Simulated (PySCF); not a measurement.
These compounds are isomers of formula C₄H₉FSi.

A. SMILES C[C@@H]1C[SiH2][C@@H]1F
B. SMILES C[C@@H]1[SiH2]C[C@@H]1F
C. SMILES FC1([SiH3])CCC1

Spectrum 1. $^{1}$H NMR (400 MHz, computed): δ 5.43 (m, 1H), 4.93 (m, 1H), 4.80 (m, 1H), 2.98 (m, 1H), 1.32 (d, 3H), 1.31 (m, 1H), 0.74 (m, 1H). $^{13}$C{$^{1}$H} NMR (computed): δ 91.5 (CH), 40.5 (CH), 19.4 (CH3), 10.4 (CH2).

Spectrum 2. $^{1}$H NMR (400 MHz, computed): δ 3.89 (m, 3H), 2.61 (m, 2H), 2.27 (m, 2H), 1.91 (m, 1H), 1.59 (m, 1H). $^{13}$C{$^{1}$H} NMR (computed): δ 91.8 (C), 35.4 (CH2), 12.1 (CH2).

Spectrum 3. $^{1}$H NMR (400 MHz, computed): δ 5.28 (m, 1H), 4.29 (m, 1H), 4.14 (m, 1H), 2.17 (m, 1H), 2.02 (m, 1H), 2.00 (m, 1H), 1.39 (d, 3H). $^{13}$C{$^{1}$H} NMR (computed): δ 90.5 (CH), 30.6 (CH), 19.9 (CH2), 12.7 (CH3).

Theoretical values (PySCF 2.14.0 with density-fitted response routines): shieldings: GIAO PBE0/pcSseg-1, geometry: GFN2-xTB. In vacuum, relativity neglected, rapidly exchanging positions averaged, one computed conformer.

δ = σ(ref) − σ, references computed at the same level: $^{1}$H (σref 31.72) and $^{13}$C (σref 186.93) against TMS. Splittings of carbon signals by F and P are missing where no couplings were computed. Where no couplings were computed, multiplicities follow the n + 1 count of equivalent neighbours, and m marks all less simple cases (inequivalent or close neighbours, rings, F or P nearby). Shifts are as computed. Against solution values, carbons near 30 ppm lie about +3 ppm off and those near 130 ppm about +5 ppm. Of 1211 compounds with measured shifts, 218 miss one by over three times the rms of a fit or turn the order of signals round; such compounds aren't used in these exercises.

**Question.** Which spectrum belongs to which compound?

**Answer.** 1–A, 2–C, 3–B.

- Spectrum 1 (A): 4 $^{13}$C signals; δC 91.5 is an sp3 CH bonded to F and Si; δC 40.5 is an sp3 CH in a ring.
- Spectrum 2 (C): 3 $^{13}$C signals; δC 91.8 is a fully substituted sp3 carbon bonded to F and Si; δC 35.4 is an sp3 CH2 in a ring.
- Spectrum 3 (B): 4 $^{13}$C signals; δC 90.5 is an sp3 CH bonded to F; δC 12.7 is a methyl carbon.

Run times: 3 timed runs behind this (PBE0/pcSseg-1 NMR shielding; inputs of 15 atoms) needed 13 to 22 s of wall time each, on one thread of Arm Neoverse V1 or Arm Neoverse V2 (where recorded). Some hosts were shared, so the times are rough.
